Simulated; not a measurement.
Consider the formal exchange of groups at the Se–Si bond: `B[Se][SiH2]Cl` + `C=O` → `B[Se]C=O` + `[SiH3]Cl`.

Isolated molecules relaxed with PBE0-D4/def2-TZVP; ΔE leaves out vibrations. CCSD(T)/CBS adds triple-zeta CCSD(T) − MP2 to the extrapolated MP2 energy (def2 sets, frozen cores). This one scheme is used for every species. For Se outer-core shells are correlated without core-valence functions, which leaves a few kJ/mol of doubt a bond. Scalar relativity is left out up to krypton. One conformer a species, not always the lowest.

```
        species  HF/def2-TZVPP energy (Eh)
`B[Se][SiH2]Cl`                -3175.40846
          `C=O`                 -113.91766
     `B[Se]C=O`                -2539.05280
     `[SiH3]Cl`                 -750.24823
```

(1) Work out ΔE.

Largest T1 diagnostic among the species: 0.016.

Results:

(1) ΔE = (-2539.05280) + (-750.24823) − (-3175.40846) − (-113.91766) = 0.02509 Eh = +65.9 kJ/mol. CCSD(T)/CBS gives +60.3 kJ/mol.

In def2-TZVPP, CCSD(T) changes the Hartree–Fock value by −11.0 kJ/mol (the triples alone add −3.7 kJ/mol) and MP2 changes it by −8.0 kJ/mol. From PBE to PBE0 (25 % exact exchange), in def2-TZVPP and without D4, ΔE moves by +11.3 kJ/mol. The D4 term adds +5.9 kJ/mol with B3LYP and +3.4 kJ/mol with PBE0; it sums over pairs of atoms, weighted by their polarisabilities, and B3LYP, whose exchange is more repulsive, gets the larger term.

B3LYP here is the variant with VWN-RPA as its local correlation; programs differ in this.

Wall-clock times of runs on species here (4 to 8 atoms): PBE0-D4/def2-TZVPP single point (4 runs), 0.35 to 4.1 s each on 2 to 4 threads; PBE0-D4/def2-TZVP relaxation (4 runs), 4.1 to 52 s each on 2 to 4 threads; PBE0-D4/def2-TZVP vibrational analysis (3 runs), 4 s to 2.1 min each on 2 threads; CCSD(T)/def2-TZVPP single point (4 runs), 1 s to 2 min each on 2 to 4 threads. The processor was Arm Neoverse V1 (where recorded). Some hosts were shared with other jobs. The program was a development build.
